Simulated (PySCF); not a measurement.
Species: C6H11N.
SMILES: `CCN1CC=CC1`

Jobs on this species (18 atoms, 54 electrons) with PySCF (density fitting). Hardware of each: one thread of an Intel Xeon Platinum 8488C, on a shared host. Times come from a shared host and carry two figures at best. Peak memory is the resident size of the whole Python process, interpreter and libraries included.

```csv
level and settings,work,basis functions,SCF cycles,wall time,peak memory
OLYP/pcSseg-1,"shieldings, ring-centre shieldings",174,?,?,?
PBE0/def2-SVPD,"3 singlets by TDA, 2 Tamm–Dancoff triplets, polarisability",228,13,33 s,0.87 GiB
PBE0/pcSseg-1,"shieldings, ring-centre shieldings, charges and field gradients",174,13,28 s,0.78 GiB
HSE06/def2-SVP,"spin–spin couplings from 18 perturbed nuclei, spin–dipole term for 1 of them",153,13,43 s,0.85 GiB
BHandHLYP/pcSseg-1,"shieldings, ring-centre shieldings, charges and field gradients",174,12,36 s,0.81 GiB
PBE0/def2-SVPD,"6 singlets by full TDDFT, 2 Tamm–Dancoff triplets, polarisability",228,13,47 s,0.91 GiB
"HCTH407/cc-pVDZ, IEF-PCM dichloromethane, fitting basis def2-universal-jkfit","shieldings, ring-centre shieldings, charges and field gradients",153,10,26 s,0.81 GiB
PBE0/def2-SVP,"shieldings, ring-centre shieldings, charges and field gradients",153,13,21 s,0.73 GiB
```

Q: Fill in the missing figures.

A: 
- OLYP/pcSseg-1; shieldings, ring-centre shieldings: 32 s, 0.69 GiB, 14 SCF cycles

Q: What do all jobs in the table cost together?

A: About 4.4 min; the longest takes about 18 % of that, and about 2.2 times as long as the shortest.
